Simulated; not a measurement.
Reaction (silylene formation by 1,1-elimination): `O[SiH](Cl)C1=CN1` → `OC1=CN1` + `[SiH]Cl`

Program: an electronic-structure code. Geometries: PBE0-D4/def2-TZVP. ΔE: electronic, gas phase. CCSD(T)/CBS adds triple-zeta CCSD(T) − MP2 to the extrapolated MP2 energy (def2 sets, frozen cores). This one scheme is used for every species. DFT in def2-TZVPP. B3LYP here is the variant with VWN-RPA as its local correlation; programs differ in this. Each species was taken in one conformer, which may not be the lowest.

```json
{"level": "B3LYP-D4", "ΔE (kJ/mol)": "377.1", "difference from CCSD(T)/CBS": "-21.6"}
{"level": "ωB97X-V", "ΔE (kJ/mol)": "392.7", "difference from CCSD(T)/CBS": "-6.0"}
{"level": "ωB97M-V", "ΔE (kJ/mol)": "380.4", "difference from CCSD(T)/CBS": "-18.3"}
{"level": "B2PLYP", "ΔE (kJ/mol)": "383.3", "difference from CCSD(T)/CBS": "-15.4"}
{"level": "r2SCAN", "ΔE (kJ/mol)": "397.5", "difference from CCSD(T)/CBS": "-1.2"}
{"level": "PBE0", "ΔE (kJ/mol)": "374.5", "difference from CCSD(T)/CBS": "-24.2"}
{"level": "B3LYP", "ΔE (kJ/mol)": "360.4", "difference from CCSD(T)/CBS": "-38.3"}
{"level": "HF/def2-TZVPP", "ΔE (kJ/mol)": "383.1", "difference from CCSD(T)/CBS": "-15.6"}
{"level": "MP2/def2-TZVPP", "ΔE (kJ/mol)": "415.7", "difference from CCSD(T)/CBS": "17.0"}
{"level": "SCS-MP2/def2-TZVPP", "ΔE (kJ/mol)": "403.5", "difference from CCSD(T)/CBS": "4.8"}
{"level": "CCSD/def2-TZVPP", "ΔE (kJ/mol)": "387.8", "difference from CCSD(T)/CBS": "-10.9"}
{"level": "CCSD(T)/def2-TZVPP", "ΔE (kJ/mol)": "389.2", "difference from CCSD(T)/CBS": "-9.5"}
{"level": "HF/def2-QZVPP", "ΔE (kJ/mol)": "384.6", "difference from CCSD(T)/CBS": "-14.1"}
{"level": "HF/CBS(def2)", "ΔE (kJ/mol)": "384.8", "difference from CCSD(T)/CBS": "-13.9"}
{"level": "MP2/CBS(def2)", "ΔE (kJ/mol)": "425.3", "difference from CCSD(T)/CBS": "26.6"}
{"level": "CCSD/CBS(def2)", "ΔE (kJ/mol)": "397.3", "difference from CCSD(T)/CBS": "-1.4"}
{"level": "CCSD(T)/CBS", "ΔE (kJ/mol)": "398.7", "difference from CCSD(T)/CBS": "0"}
```

Largest T1 diagnostic among the species: 0.014.

From PBE to PBE0 (25 % exact exchange), in def2-TZVPP and without D4, ΔE moves by +20.2 kJ/mol. The D4 term adds +16.7 kJ/mol with B3LYP and +9.4 kJ/mol with PBE0; it sums over pairs of atoms, weighted by their polarisabilities, and B3LYP, whose exchange is more repulsive, gets the larger term.

CCSD(T)/CBS has its own doubt, a few kJ/mol and more with outer-core shells, so smaller differences from it don't rank the levels.

Wall-clock times of runs on species here (3 to 10 atoms): PBE0-D4/def2-TZVPP single point (3 runs), 0.91 to 3.8 s each on 2 to 4 threads; wB97X-V/def2-TZVPP single point (3 runs), 2.5 to 9.5 s each on 2 to 4 threads; wB97M-V/def2-TZVPP single point (3 runs), 5.5 to 14 s each on 2 to 4 threads; CCSD(T)/def2-QZVPP single point, 16 s on 2 threads; MP2/def2-QZVPP single point (2 runs), 9.5 to 36 s each on 2 to 4 threads; PBE0-D4/def2-TZVP vibrational analysis (2 runs), 11 to 46 s each on 2 threads. They ran on Arm Neoverse V1 or Arm Neoverse V2 (where recorded). Some hosts were shared with other jobs. The program was a development build.
